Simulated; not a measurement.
Values are calculated unless marked as measured or tabulated.
Problem. Species: Mt. Configuration: [Hg] 5f14 6p(up 3, down 3) 6d7 7s2 (a chosen configuration; the ground configuration is not known). Code: a radial shooting solver on a logarithmic mesh with Libxc functionals. Model: scalar-relativistic Kohn-Sham, LDA (Slater exchange, Perdew-Wang correlation), spin-polarised, spherical densities, finite nucleus; open shells are filled with parallel spins first (spin-orbit coupling, left out, can overturn this in heavy ions); Fermi nuclear charge, rms radius 6.02 fm (estimated from 0.836 A^(1/3) + 0.57 fm). Some entries of the table are withheld. Estimate them.

| orbital | occ. | eigenvalue (eV) | r(max) (bohr) |
|---|---|---|---|
| 1s up | 1 | -178342.2 | 0.005676 |
| 1s down | 1 | -178342.2 | 0.005676 |
| 2s up | 1 | -35817.77 | 0.03621 |
| 2s down | 1 | -35817.69 | 0.03621 |
| 2p up | 3 | -27449.10 | 0.03306 |
| 2p down | 3 | -27449.03 | 0.03306 |
| 3s up | 1 | -9520.325 | 0.1043 |
| 3s down | 1 | -9520.285 | 0.1043 |
| 3p up | 3 | -7278.020 | 0.1120 |
| 3p down | 3 | -7277.980 | 0.1120 |
| 3d up | 5 | -5832.312 | 0.09254 |
| 3d down | 5 | -5832.252 | 0.09254 |
| 4s up | 1 | -2670.286 | 0.2312 |
| 4s down | 1 | -2670.215 | 0.2312 |
| 4p up | 3 | -1943.679 | 0.2565 |
| 4p down | 3 | -1943.610 | 0.2565 |
| 4d up | 5 | -1393.495 | 0.2592 |
| 4d down | 5 | -1393.416 | 0.2592 |
| 4f up | 7 | -870.4415 | 0.2188 |
| 4f down | 7 | -870.3669 | 0.2188 |
| 5s up | 1 | -669.1378 | 0.4623 |
| 5s down | 1 | -668.9852 | 0.4622 |
| 5p up | 3 | -428.6247 | 0.5264 |
| 5p down | 3 | -428.4787 | 0.5264 |
| 5d up | 5 | -231.0806 | 0.5808 |
| 5d down | 5 | -230.9162 | 0.5808 |
| 6s up | 1 | -112.6574 | 0.9316 |
| 6s down | 1 | -111.9738 | 0.9303 |
| 6p up | 3 | (1) | (2) |
| 6p down | 3 | (3) | (4) |
| 5f up | 7 | (5) | 0.6547 |
| 5f down | 7 | (6) | 0.6544 |
| 7s up | 1 | -8.7803 | 2.258 |
| 7s down | 1 | -7.7419 | 2.289 |
| 6d up | 5 | -6.7180 | 1.537 |
| 6d down | 2 | -5.3402 | 1.534 |

Solution. 
(1) 6p up eigenvalue (eV): -51.3989
(2) 6p up r(max) (bohr): 1.134
(3) 6p down eigenvalue (eV): -50.2254
(4) 6p down r(max) (bohr): 1.131
(5) 5f up eigenvalue (eV): -50.1914
(6) 5f down eigenvalue (eV): -49.8517

Cost: the calculation behind this took 0.37 s of wall time on one thread of Arm Neoverse V2. The host was shared, so the time is rough.
